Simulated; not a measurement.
Species: the chromium ion Cr2+. Configuration: [Ar] 3d4. All-electron calculation, Dirac Kohn-Sham, BLYP, spin-unpolarised, spherical densities, finite nucleus; open shells are shared between the two j in proportion to 2j + 1; Fermi nuclear charge, rms radius 3.6452 fm. Program: a radial shooting solver on a logarithmic mesh with Libxc functionals.

Radial electron density D(r) = 4 pi r^2 rho(r):

```
   r/bohr * D(r) (the largest magnitude, 31.3, reaches the edge; | marks zero)
 0.008042 |         *
  0.00914 |           *
  0.01031 |             *
  0.01162 |                *
  0.01321 |                   *
  0.01489 |                      *
  0.01679 |                          *
  0.01893 |                              *
  0.02151 |                                  *
  0.02426 |                                      *
  0.02735 |                                          *
  0.03108 |                                             *
  0.03505 |                                                *
  0.03951 |                                                 *
  0.04491 |                                                  *
  0.05063 |                                                 *
  0.05709 |                                               *
  0.06437 |                                             *
  0.07316 |                                          *
  0.08249 |                                       *
    0.093 |                                      *
   0.1057 |                                      *
   0.1192 |                                        *
   0.1344 |                                           *
   0.1527 |                                                *
   0.1722 |                                                    *
   0.1942 |                                                      *
   0.2189 |                                                      *
   0.2488 |                                                  *
   0.2805 |                                            *
   0.3163 |                                    *
   0.3595 |                            *
   0.4053 |                     *
    0.457 |                  *
   0.5194 |                 *
   0.5856 |                   *
   0.6603 |                     *
   0.7444 |                      *
   0.8461 |                      *
    0.954 |                    *
    1.076 |                *
    1.222 |            *
    1.378 |        *
    1.554 |     *
    1.766 |   *
    1.991 | *
    2.245 |*
    2.532 |*
    2.877 *
    3.244 *
    3.658 *
    4.157 *
    4.687 *
```

D(r) has 3 maxima, at r = 0.0442, 0.204, 0.775 bohr, and minima at 0.0984, 0.499 bohr, inside which lie 2.14, 10.56 electrons.

Cost: the calculation behind this needed 0.1 s (wall time) on one thread (processor not recorded).
